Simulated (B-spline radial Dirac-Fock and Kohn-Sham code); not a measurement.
Model: a relativistic independent-particle model: LDA orbitals of the hole state, radiative multipoles to third order, Auger rates from the Coulomb interaction with a continuum orbital, Dirac-Fock energies. Program: a radial atomic solver. Free neutral atoms.

Q: Order these holes by natural width, smallest first.
A. Ac K (1s)
B. Rf M5 (3d5/2)
C. Ga L2 (2p1/2)
D. Kr L3 (2p3/2)
E. Bh K (1s)

A: C (0.778 eV), D (1.20 eV), B (5.20 eV), A (81.4 eV), E (168 eV).

Values without a named source are computed, but for edge energies of neutral atoms, which are taken from tables.
